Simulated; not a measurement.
The numbers below are computed, except where a source is named.
Task: Code: a radial shooting solver on a logarithmic mesh with Libxc functionals. Model: scalar-relativistic Kohn-Sham, LB94 model potential, spin-unpolarised, spherical densities, finite nucleus; Fermi nuclear charge, rms radius of each element as measured or else 0.836 A^(1/3) + 0.57 fm. Response by self-consistent Sternheimer equations with the Hartree and adiabatic LDA kernel, the relativistic mass of each level held fixed and spin-orbit coupling left out. For heavy and open-shell atoms this level of theory can miss by tens of per cent. Rank Cr, Ru+, Lu+, Bh+, Be2+, Hs+ (NIST ground configurations) by static dipole polarisability, largest first.

Result: Cr 51.65, Lu+ 47.58, Bh+ 27.96, Hs+ 25.39, Ru+ 13.95, Be2+ 0.05388 bohr^3.

Time and hardware: 6 timed runs behind this took 0.06 to 1.1 s of wall time each (median 0.59 s), on one thread (processor not recorded).
